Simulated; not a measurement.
Gas-phase electronic energies from the program, PBE0-D4/def2-TZVP geometries. CCSD(T)/CBS adds triple-zeta CCSD(T) − MP2 to the extrapolated MP2 energy (def2 sets, frozen cores). This one scheme is used for every species. DFT in def2-TZVPP. B3LYP here is the variant with VWN-RPA as its local correlation; programs differ in this. HSE06 is defined as in plane-wave codes. For Ge outer-core shells are correlated without core-valence functions, which leaves a few kJ/mol of doubt a bond. Scalar relativity is left out up to krypton. Each species was taken in one conformer, which may not be the lowest.

Consider the hydrogenolysis of a Ge–S bond: `[CH3][GeH]([SH])[Cl]` + H₂ → `[CH3][GeH2][Cl]` + H₂S.

Is it downhill or uphill in electronic energy at CCSD(T)/CBS, and by how much? (Best estimate.)

The program gave: Uphill: ΔE = +8.3 kcal/mol.

What do these levels give: LDA (SPW92), B3LYP-D4, PBE-QIDH, PBE, revPBE, HSE06, CAM-B3LYP, LC-ωPBE, RPA@PBE/def2-TZVPP, MP2/def2-QZVPP, SCS-MP2/def2-QZVPP, HF/CBS(def2)? (Best estimate.)

The calculation gave: LDA (SPW92) 7.9, B3LYP-D4 8.5, PBE-QIDH 8.2, PBE 8.0, revPBE 7.5, HSE06 7.3, CAM-B3LYP 5.0, LC-ωPBE 5.8, RPA@PBE/def2-TZVPP 6.7, MP2/def2-QZVPP 10.4, SCS-MP2/def2-QZVPP 8.5, HF/CBS(def2) 2.7 kcal/mol.

What do rigid-rotor, harmonic-oscillator terms from PBE0-D4/def2-TZVP frequencies (298.15 K, 1 bar) make of the CCSD(T)/CBS value? (An estimate is asked.)

Computed: ΔZPE = +2.0 kcal/mol, ΔH = +9.4 kcal/mol, ΔS = 30 J/(mol·K), ΔG = +7.3 kcal/mol.

Largest T1 diagnostic among the species: 0.010.

From r2SCAN to r2SCAN0 (25 % exact exchange), in def2-TZVPP and without D4, ΔE moves by −0.9 kcal/mol. At CCSD(T), def2-SVP lies −3.4 kcal/mol from the extrapolated value and def2-TZVPP −0.6 kcal/mol. In def2-TZVPP, CCSD(T) changes the Hartree–Fock value by +4.8 kcal/mol (the triples alone add +1.4 kcal/mol) and MP2 changes it by +7.2 kcal/mol.

Wall-clock times of runs on species here (2 to 9 atoms): CCSD(T)/def2-TZVPP single point (4 runs), 0.1 to 81 s each on 2 threads, plus one NVIDIA H100 GPU for one of the runs; B3LYP-D4/def2-TZVPP single point (4 runs), 0.1 to 7.5 s each on 2 threads; LC-wPBE/def2-TZVPP single point, 4.2 s on 2 threads; PBE0-D4/def2-TZVP vibrational analysis (4 runs), 0.15 s to 1.7 min each on 2 threads, plus one NVIDIA H100 GPU for one of the runs. The processor was AMD EPYC 7R13 (where recorded). Some hosts and some GPUs were shared, so the times are rough. The program was a development build.
